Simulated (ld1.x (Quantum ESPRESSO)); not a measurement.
**polonium (Po): excitation energies, all-electron against TM**

```json
{
  "Element": "polonium (Po)",
  "Generator": "ld1.x (Quantum ESPRESSO) 7.5",
  "Type": "norm-conserving Troullier–Martins (Kleinman–Bylander form)",
  "Functional": "BP86",
  "Relativity": "scalar-relativistic",
  "Frozen core": "[Xe] 4f14 5d10",
  "Valence charge": "6",
  "Reference configuration": "6s2 6p4",
  "Partial waves": "6s (bound): rc 1.75 bohr; 6p (bound): rc 2.45 bohr",
  "Local potential": "the p channel",
  "Core correction": "a·sin(br)/r model core, default radius (core density twice the valence density)"
}
```

Energies are relative to the spin-unpolarised reference configuration 6s2 6p4; without spin polarisation the order of configurations can differ from experiment.

```json
{"valence configuration": "6s2 6p3", "charge": "+1", "ΔE all-electron (eV)": "9.355", "error AE − PS (meV)": "-9.0"}
{"valence configuration": "6s2 6p2", "charge": "+2", "ΔE all-electron (eV)": "26.520", "error AE − PS (meV)": "-48"}
{"valence configuration": "6s2 6p1", "charge": "+3", "ΔE all-electron (eV)": "52.214", "error AE − PS (meV)": "-161"}
{"valence configuration": "6s2 6p0", "charge": "+4", "ΔE all-electron (eV)": "86.953", "error AE − PS (meV)": "-426"}
{"valence configuration": "6s0 6p6", "charge": "0", "ΔE all-electron (eV)": "23.287", "error AE − PS (meV)": "-103"}
{"valence configuration": "6s1 6p5", "charge": "0", "ΔE all-electron (eV)": "11.477", "error AE − PS (meV)": "-27"}
{"valence configuration": "6s2 6p3.5", "charge": "+0.5", "ΔE all-electron (eV)": "3.756", "error AE − PS (meV)": "-2.5"}
```

The calculation behind this needed 1.2 s on one thread (processor not recorded).
